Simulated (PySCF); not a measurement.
Results of a calculation; reference values are marked as such.
# GeH4S3N

The system: GeH4S3N, a small molecule (built as: end group NH); neutral, doublet. The structure, one conformer, was relaxed in the gas phase by PBE0-D3(BJ)/def2-SVP. No frequency run checks that it is a minimum.

SMILES: [NH][Ge]([SH])([SH])[SH]

Coordinates in Å:
```
S1      2.364    0.108   -0.064
Ge2     0.161   -0.084    0.147
S3     -0.708   -1.617   -1.192
S4     -0.130   -0.563    2.296
N5     -0.695    1.488   -0.359
H6      2.302    0.065   -1.414
H7     -1.469   -0.679   -1.801
H8     -1.402   -0.974    2.097
H9     -0.379    2.233    0.281
```

EPR values by unrestricted B3LYP, IGLO-III on N S, def2-TZVP-core on Ge, pcH-1 on H (-core: s and p functions uncontracted, three tight s functions added).

(1) Predict g and the largest hyperfine couplings. Where does the spin sit?

(2) How do the isotropic couplings move with BHandHLYP?

Results:

(1) g = 2.0002, 2.0037, 2.0067. The spin sits on N5 (99 %, bonded to 1 Ge + 1 H) by Mulliken populations.
```tsv
atom	isotope	isotropic (MHz)	dipolar, principal values (MHz)
N5	14N	25.9	-41.8, -40.0, 81.7
H9	1H	-56.3	-50.1, -9.0, 59.1
Ge2	73Ge	20.6	-0.9, 0.2, 0.7
S1	33S	0.0	-5.7, -5.3, 11.0
S4	33S	-0.2	-4.3, -3.9, 8.2
H7	1H	-1.0	-3.3, -2.9, 6.2
```

(2) N5 25.9 to 35.7 MHz, H9 -56.3 to -65.8 MHz, Ge2 20.6 to 23.6 MHz, S1 0.0 to 0.6 MHz.

Hyperfine couplings lack scalar relativity, which matters from Cu on.

The 2 runs behind this took 3.1 min in all, one thread each of Intel Xeon 6975P-C on a shared host, launched as `OMP_NUM_THREADS=1 python cluster_run.py task.json out`.
